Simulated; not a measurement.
`N[CH]([SiH3])[InH2]` + `[CH3][AlH][Br]` → `[SiH3][CH2][AlH][Br]` + `N[CH2][InH2]`  (formal exchange of groups at the Si–C bond)

Gas-phase electronic energies from the program, PBE0-D4/def2-TZVP geometries. CBS: MP2 limit from def2 TZ/QZ plus the TZ coupled-cluster correction, frozen cores. Functionals use def2-TZVPP. B3LYP here is the variant with VWN-RPA as its local correlation; programs differ in this. Elements past krypton have def2 core potentials. For Br, In outer-core shells are correlated without core-valence functions, which leaves a few kJ/mol of doubt a bond. Scalar relativity is left out up to krypton. Each species was taken in one conformer, which may not be the lowest.

| level | ΔE (kJ/mol) | difference from CCSD(T)/CBS |
| --- | --- | --- |
| B3LYP-D4 | -11.6 | 1.9 |
| ωB97X-V | -17.1 | -3.6 |
| ωB97M-V | -15.9 | -2.4 |
| PBE | -9.8 | 3.7 |
| PBE0 | -15.1 | -1.6 |
| B3LYP | -13.9 | -0.4 |
| HF/def2-TZVPP | -24.8 | -11.3 |
| SCS-MP2/def2-TZVPP | -17.3 | -3.8 |
| CCSD/def2-TZVPP | -18.3 | -4.8 |
| MP2/CBS(def2) | -13.1 | 0.4 |
| CCSD(T)/CBS | -13.5 | 0 |

Largest T1 diagnostic among the species: 0.013.

From PBE to PBE0 (25 % exact exchange), in def2-TZVPP and without D4, ΔE moves by −5.3 kJ/mol. In def2-TZVPP, CCSD(T) changes the Hartree–Fock value by +8.6 kJ/mol (the triples alone add +2.1 kJ/mol) and MP2 changes it by +9.0 kJ/mol.

CCSD(T)/CBS has its own doubt, a few kJ/mol and more with outer-core shells, so smaller differences from it don't rank the levels.

Wall times of runs on species here (7 to 12 atoms): PBE0-D4/def2-TZVPP single point (4 runs), 2 to 3.6 s each; B97M-V/def2-TZVPP single point (3 runs), 5.5 to 9 s each; PBE0-D4/def2-TZVP relaxation (4 runs), 11 to 44 s each; PBE0-D4/def2-TZVP vibrational analysis (3 runs), 62 s to 2.8 min each. They ran on 2 to 4 threads of various AMD EPYC and Arm Neoverse processors. The hosts were shared with other jobs. The program was a development build.
